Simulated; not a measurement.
Q: The dubnium ion Db2+, configuration [Rn] 5f14 6d2 7s1. Calculated with a radial shooting solver on a logarithmic mesh with Libxc functionals: Dirac Kohn-Sham, LDA (Slater exchange, Perdew-Wang correlation), spin-unpolarised, spherical densities, point nucleus; open shells fill j = l - 1/2 first. Some entries of the table are withheld. Estimate them.

| orbital | occ. | eigenvalue (eV) | <r> (bohr) | <1/r> (bohr^-1) |
|---|---|---|---|---|
| 1s1/2 | 2 | -161714.8 | 0.01101 | 161.8 |
| 2s1/2 | 2 | -31876.94 | 0.04532 | 42.28 |
| 2p1/2 | 2 | -30838.37 | 0.03590 | 42.01 |
| 2p3/2 | 4 | -23252.98 | 0.04811 | 26.60 |
| 3s1/2 | 2 | -8383.961 | 0.1192 | 15.00 |
| 3p1/2 | 2 | -7917.883 | 0.1111 | 14.85 |
| 3p3/2 | 4 | -6110.405 | 0.1329 | 10.74 |
| 3d3/2 | 4 | -5423.743 | 0.1136 | 10.65 |
| 3d5/2 | 6 | -5092.041 | 0.1198 | 9.959 |
| 4s1/2 | 2 | -2309.838 | 0.2565 | 6.406 |
| 4p1/2 | 2 | -2093.422 | 0.2531 | 6.274 |
| 4p3/2 | 4 | -1591.856 | 0.2939 | 4.868 |
| 4d3/2 | 4 | -1265.001 | 0.2863 | 4.701 |
| 4d5/2 | 6 | -1179.168 | 0.2976 | 4.456 |
| 4f5/2 | 6 | -748.2696 | 0.2782 | 4.232 |
| 4f7/2 | 8 | -723.7507 | 0.2836 | 4.140 |
| 5s1/2 | 2 | -567.2146 | 0.5147 | 2.934 |
| 5p1/2 | 2 | -475.5697 | 0.5277 | (1) |
| 5p3/2 | 4 | -339.1513 | 0.6120 | (2) |
| 5d3/2 | 4 | -208.8848 | 0.6598 | 2.051 |
| 5d5/2 | 6 | -189.1011 | 0.6874 | 1.949 |
| 6s1/2 | 2 | -101.0925 | 1.110 | 1.235 |
| 6p1/2 | 2 | -72.1672 | 1.217 | (3) |
| 6p3/2 | 4 | -49.1899 | 1.480 | (4) |
| 5f5/2 | 6 | -42.0593 | 0.8879 | 1.486 |
| 5f7/2 | 8 | -38.7160 | 0.9144 | 1.442 |
| 7s1/2 | 1 | -20.8838 | 2.754 | 0.4603 |
| 6d3/2 | 2 | -19.6099 | 2.101 | 0.6056 |
| 6d5/2 | 0 | -18.1242 | 2.229 | 0.5674 |

A: 
(1) 5p1/2 <1/r> (bohr^-1): 2.813
(2) 5p3/2 <1/r> (bohr^-1): 2.265
(3) 6p1/2 <1/r> (bohr^-1): 1.110
(4) 6p3/2 <1/r> (bohr^-1): 0.8758

Run time: the run behind this took 0.46 s on one thread (processor not recorded).
